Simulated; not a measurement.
fac-MoCl3(py)3 (C15H15Cl3MoN3), relaxed as a quartet with UKS PBE-D4/def2-SVP, starting from the GFN2-xTB geometry. Force threshold 0.03 eV/Å.

In the def2 sets Mo takes a core potential; there is no spin–orbit coupling. Single mean-field runs in def2-SVP are fitted with def2-universal-jkfit. Another isomer (quartet) lies 0.50 eV lower at PBE0-D4/def2-TZVP; other spin states weren't run for this one.

Start:

Cartesian coordinates in Å:
```
C -1.610 -2.716 0.615
C -1.958 -3.786 -0.181
C -1.642 -3.773 -1.533
C -0.964 -2.660 -2.015
C -0.651 -1.632 -1.153
C 2.053 1.240 1.194
C 3.427 1.297 1.104
C 4.151 0.127 0.912
C 3.434 -1.060 0.826
C 2.061 -1.035 0.932
C -2.060 2.301 0.052
C -2.262 3.384 -0.776
C -1.350 3.662 -1.786
C -0.255 2.815 -1.900
C -0.127 1.753 -1.032
Cl -0.545 1.871 2.931
Cl -3.058 -0.197 1.788
Cl -0.170 -1.499 3.203
Mo -0.712 0.017 1.460
N -0.966 -1.622 0.158
N 1.344 0.094 1.114
N -1.008 1.462 -0.051
H -1.849 -2.723 1.670
H -2.479 -4.622 0.258
H -1.909 -4.591 -2.182
H -0.683 -2.587 -3.054
H -0.125 -0.763 -1.526
H 1.476 2.142 1.360
H 3.924 2.250 1.191
H 5.227 0.138 0.844
H 3.938 -2.003 0.687
H 1.492 -1.956 0.892
H -2.771 2.079 0.836
H -3.130 4.006 -0.627
H -1.481 4.501 -2.450
H 0.498 2.976 -2.656
H 0.742 1.110 -1.109
```

```json
{"step": "1", "energy (eV)": "-59633.8979", "largest force component (eV/Å)": "0.996", "SCF passes": "27"}
{"step": "2", "energy (eV)": "-59634.2922", "largest force component (eV/Å)": "0.376", "SCF passes": "30"}
{"step": "3", "energy (eV)": "-59634.3301", "largest force component (eV/Å)": "0.182", "SCF passes": "25"}
{"step": "4", "energy (eV)": "-59634.3374", "largest force component (eV/Å)": "0.055", "SCF passes": "24"}
{"step": "5", "energy (eV)": "-59634.3392", "largest force component (eV/Å)": "0.179", "SCF passes": "23"}
{"step": "6", "energy (eV)": "-59634.3444", "largest force component (eV/Å)": "0.040", "SCF passes": "24"}
{"step": "7", "energy (eV)": "-59634.3457", "largest force component (eV/Å)": "0.025", "SCF passes": "24"}
{"step": "8", "energy (eV)": "-59634.3478", "largest force component (eV/Å)": "0.031", "SCF passes": "24"}
{"step": "9", "energy (eV)": "-59634.3488", "largest force component (eV/Å)": "0.040", "SCF passes": "23"}
{"step": "10", "energy (eV)": "-59634.3497", "largest force component (eV/Å)": "0.031", "SCF passes": "23"}
{"step": "11", "energy (eV)": "-59634.3506", "largest force component (eV/Å)": "0.044", "SCF passes": "23"}
{"step": "12 (rejected)", "energy (eV)": "-59634.3502", "largest force component (eV/Å)": "0.061", "SCF passes": "23"}
{"step": "13", "energy (eV)": "-59634.3512", "largest force component (eV/Å)": "0.032", "SCF passes": "23"}
{"step": "14", "energy (eV)": "-59634.3517", "largest force component (eV/Å)": "0.027", "SCF passes": "22"}
{"step": "15", "energy (eV)": "-59634.3520", "largest force component (eV/Å)": "0.033", "SCF passes": "23"}
{"step": "16", "energy (eV)": "-59634.3522", "largest force component (eV/Å)": "0.022", "SCF passes": "19"}
```

Force components are those of the run's own axes.

End:

Cartesian coordinates in Å:
```
C -1.867 -2.650 0.487
C -2.075 -3.757 -0.339
C -1.392 -3.848 -1.562
C -0.514 -2.810 -1.909
C -0.358 -1.735 -1.031
C 2.053 1.234 1.121
C 3.426 1.283 0.868
C 4.137 0.084 0.702
C 3.437 -1.127 0.818
C 2.064 -1.101 1.073
C -2.071 2.496 0.225
C -2.289 3.565 -0.648
C -1.458 3.727 -1.767
C -0.426 2.797 -1.965
C -0.270 1.755 -1.047
Cl -0.473 1.863 3.079
Cl -3.167 -0.047 1.847
Cl -0.359 -1.666 3.210
Mo -0.787 0.029 1.590
N -1.021 -1.639 0.148
N 1.368 0.061 1.202
N -1.076 1.587 0.031
H -2.385 -2.533 1.449
H -2.772 -4.543 -0.013
H -1.539 -4.711 -2.229
H 0.052 -2.826 -2.852
H 0.333 -0.917 -1.273
H 1.458 2.141 1.306
H 3.928 2.260 0.816
H 5.220 0.093 0.503
H 3.949 -2.096 0.726
H 1.482 -2.023 1.220
H -2.705 2.323 1.106
H -3.111 4.266 -0.438
H -1.609 4.561 -2.469
H 0.264 2.873 -2.818
H 0.550 1.032 -1.165
```

By distances, no bond broke or formed. The bond that changes most is Mo19–N22, from 2.11 to 2.22 Å (atoms count from 1).

The force fell under the threshold at step 7, but the optimiser went on and released 0.006 eV more. No frequencies were taken in this run, so the end may be a saddle point.

Hardware: 4 threads of AMD EPYC 7R13 on a shared host and a share (37 GiB) of an NVIDIA H100 80GB HBM3. Wall time 56 s, peak host memory 0.95 GiB.
